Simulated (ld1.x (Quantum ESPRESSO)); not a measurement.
# Transferability test, TM potential for No (Z = 102)

* Element: nobelium (No)
* Generator: ld1.x (Quantum ESPRESSO) 7.5
* Type: norm-conserving Troullier–Martins (Kleinman–Bylander form)
* Functional: PBE
* Relativity: scalar-relativistic
* Frozen core: [Xe] 4f14 5d10 5f14
* Valence charge: 10
* Reference configuration: 6s2 6p6 6d1 7s1 7p0
* Partial waves: 6s (bound): rc 1.90 bohr; 6p (bound): rc 2.35 bohr; 6d (bound): rc 3.75 bohr
* Local potential: all-electron potential smoothed inside 3.15 bohr (lloc = -1)
* Core correction: Bessel-smoothed model core inside 1.45 bohr

Occupied shells without a wave of their own: 7s. They enter only through the test configuration that unscreens the potential, and ld1.x also counts them in the model core charge.

Energies are relative to the spin-unpolarised reference configuration 6s2 6p6 6d1 7s1 7p0; without spin polarisation the order of configurations can differ from experiment. The frozen-core shift is the all-electron ΔE with the core orbitals held at their reference shape minus the fully relaxed ΔE.

ld1.x takes every shell without a wave as core, so the model core holds the 7s electrons as well and exchange and correlation see them twice. This cancels in the reference configuration, but the file is broken for other ones, and its errors say nothing about a proper core correction.

```tsv
valence configuration	charge	ΔE all-electron (eV)	error AE − PS (meV)	frozen-core shift (meV)
6s2 6p6 6d0 7s2 7p0	0	-3.866	-440	-4.7
6s2 6p6 6d0 7s1 7p0	+1	3.018	-55	+23
6s2 6p6 6d0 7s0 7p0	+2	15.959	+423	+143
6s2 6p6 6d0.5 7s1.5 7p0	0	-1.934	-219	-2.5
6s2 6p6 6d0 7s0 7p2	0	3.579	+308	+48
6s2 6p6 6d0 7s1 7p1	0	-0.329	-64	+9.3
6s1 6p6 6d0 7s2 7p0	+1	66.164	-1944	+1238
```

A variational frozen-core shift is positive and of second order in the change. This column holds negative values, so the frozen-core run of ld1.x carries numerical noise or an error of first order here, and the column gives no more than the rough size of the effect.

The potential misses its own reference levels by up to 0.4 eV.

The calculation behind this took 4.1 s on one thread (processor not recorded).
